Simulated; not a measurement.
Reactions of C₂H₆AlFSi, SMILES `F[CH]1[CH2][Al]1[SiH3]`.

Computed with an electronic-structure code on PBE0-D4/def2-TZVP structures; ΔE is electronic, products minus reactants. CCSD(T)/CBS adds triple-zeta CCSD(T) − MP2 to the extrapolated MP2 energy (def2 sets, frozen cores). This one scheme is used for every species. DFT in def2-TZVPP. Elements past krypton have def2 core potentials. For Sn outer-core shells are correlated without core-valence functions, which leaves a few kJ/mol of doubt a bond. One conformer a species, not always the lowest.

```
                                                                                 reaction  CCSD(T)/CBS(def2) (kcal/mol)
`F[CH]1[CH2][Al]1[SiH3]` + `FC1(F)C[SiH2]1` → `F[CH]1[CH2][AlH]1` + `FC1(F)C[SiH]1[SiH3]`                             ?
   `F[CH]1[CH2][Al]1[SiH3]` + `N[Si](N)(O)O` → `N[Si](N)(O)O[SiH3]` + `F[CH]1[CH2][AlH]1`                         -21.2
                   `F[CH]1[CH2][Al]1[SiH3]` + `FBF` → `FB(F)[SiH3]` + `F[CH]1[CH2][AlH]1`                             ?
       `F[CH]1[CH2][Al]1[SiH3]` + `N=C=C(O)F` → `N=C=C(F)[SiH3]` + `[OH][Al]1[CH2][CH]1F`                         -47.5
   `F[CH]1[CH2][Al]1[SiH3]` + `OC[SiH](O)F` → `[OH][Al]1[CH2][CH]1F` + `O[SiH](F)C[SiH3]`                             ?
                   `F[CH]1[CH2][Al]1[SiH3]` + `NC=O` → `O=CN[SiH3]` + `F[CH]1[CH2][AlH]1`                          -8.3
               `F[CH]1[CH2][Al]1[SiH3]` + `CC(O)O` → `CC(O)O[SiH3]` + `F[CH]1[CH2][AlH]1`                         -14.1
      `F[CH]1[CH2][Al]1[SiH3]` + `[OH][Sn][F]` → `[F][Sn][O][SiH3]` + `F[CH]1[CH2][AlH]1`                         -22.5
               `F[CH]1[CH2][Al]1[SiH3]` + `NB(O)O` → `NB(O)O[SiH3]` + `F[CH]1[CH2][AlH]1`                         -17.5
```

Fill in the missing values. (Estimate.)

Computed: `F[CH]1[CH2][Al]1[SiH3]` + `FC1(F)C[SiH2]1` → `F[CH]1[CH2][AlH]1` + `FC1(F)C[SiH]1[SiH3]`: +1.2 kcal/mol; `F[CH]1[CH2][Al]1[SiH3]` + `FBF` → `FB(F)[SiH3]` + `F[CH]1[CH2][AlH]1`: +10.3 kcal/mol; `F[CH]1[CH2][Al]1[SiH3]` + `OC[SiH](O)F` → `[OH][Al]1[CH2][CH]1F` + `O[SiH](F)C[SiH3]`: -55.3 kcal/mol.

Largest T1 diagnostic: 0.018, for `[OH][Sn][F]`.

Wall times of runs on species here (4 to 14 atoms): PBE0-D4/def2-TZVPP single point (21 runs), 0.3 to 7 s each on 2 to 4 threads, plus one NVIDIA H100 GPU for 2 of the runs; PBE0-D4/def2-TZVP relaxation (21 runs), 1.9 s to 2.6 min each on 2 to 4 threads, plus one NVIDIA H100 GPU for 2 of the runs; CCSD(T)/def2-TZVPP single point (21 runs), 1.8 s to 4.8 min each on 2 to 4 threads, plus one NVIDIA H100 GPU for 4 of the runs; PBE0-D4/def2-TZVP vibrational analysis (15 runs), 7 s to 5.2 min each on 2 to 4 threads. They ran on various AMD EPYC, Arm Neoverse and Intel Xeon processors (where recorded). Some hosts and some GPUs were shared, so the times are rough. The program was a development build.
